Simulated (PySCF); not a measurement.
A structure optimised at GFN2-xTB (Å):
```
atom  x, y, z in Å
C1    -2.4806   -1.0683   -0.3260
C2    -1.2461   -0.4184    0.2924
C3    -1.2952    1.1023    0.1429
C4    -0.0554    1.7479    0.7532
C5     1.2083    1.2002    0.0978
C6     1.2833   -0.3195    0.2469
C7     2.5421   -0.8711   -0.4167
C8     0.0303   -0.9577   -0.3541
H9    -3.3873   -0.6958    0.1456
H10   -2.5324   -0.8469   -1.3902
H11   -2.4478   -2.1486   -0.2023
H12   -1.2230   -0.6603    1.3614
H13   -2.1940    1.4914    0.6265
H14   -1.3504    1.3567   -0.9185
H15   -0.1004    2.8320    0.6269
H16   -0.0272    1.5383    1.8255
H17    1.2057    1.4571   -0.9643
H18    2.0902    1.6598    0.5497
H19    1.3187   -0.5599    1.3160
H20    3.4332   -0.4278    0.0225
H21    2.5991   -1.9503   -0.2930
H22    2.5382   -0.6482   -1.4818
H23    0.0751   -2.0419   -0.2258
H24    0.0037   -0.7511   -1.4270
```

Charge 0, singlet.

Task: Read off the bonds between heavy atoms and their formal orders.

Result: C1–C2 1.53 Å (single); C2–C3 1.53 Å (single); C3–C4 1.53 Å (single); C4–C5 1.53 Å (single); C5–C6 1.53 Å (single); C6–C7 1.53 Å (single); C6–C8 1.53 Å (single); C2–C8 1.53 Å (single). Bonds to hydrogen (Å): C1–H9 1.09; C1–H10 1.09; C1–H11 1.09; C2–H12 1.10; C3–H13 1.09; C3–H14 1.09; C4–H15 1.09; C4–H16 1.09; C5–H17 1.09; C5–H18 1.09; C6–H19 1.10; C7–H20 1.09; C7–H21 1.09; C7–H22 1.09; C8–H23 1.09; C8–H24 1.09.

Task: Which species is it?

Result: `C[C@@H]1CCC[C@H](C)C1`, C8H16.

Task: What is the point group of this geometry?

Result: Cs (tolerance 0.08 Å).

Task: Which rings does it hold (smallest set)?

Result: C2–C3–C4–C5–C6–C8 (6 members, 0.24 Å rms from planarity).

Task: Classify the heavy atoms.

Result: C1/C7: methyl carbon; C2/C6: sp3 CH carbon; C3/C5: ring CH2 carbon; C4: ring CH2 carbon; C8: ring CH2 carbon.

Task: What is the arrangement about C1?

Result: It has 4 neighbours (C2, H9, H10, H11) and is tetrahedral (angles from 108.3° to 110.7°).

Task: What is the arrangement about C3?

Result: It has 4 neighbours (C2, C4, H13, H14) and is tetrahedral (angles from 107.8° to 110.8°).

These are computed values.

The PBE0/pcSseg-1 NMR shielding run behind this (24 atoms in its input) took 31 s of wall time on one thread (processor not recorded).
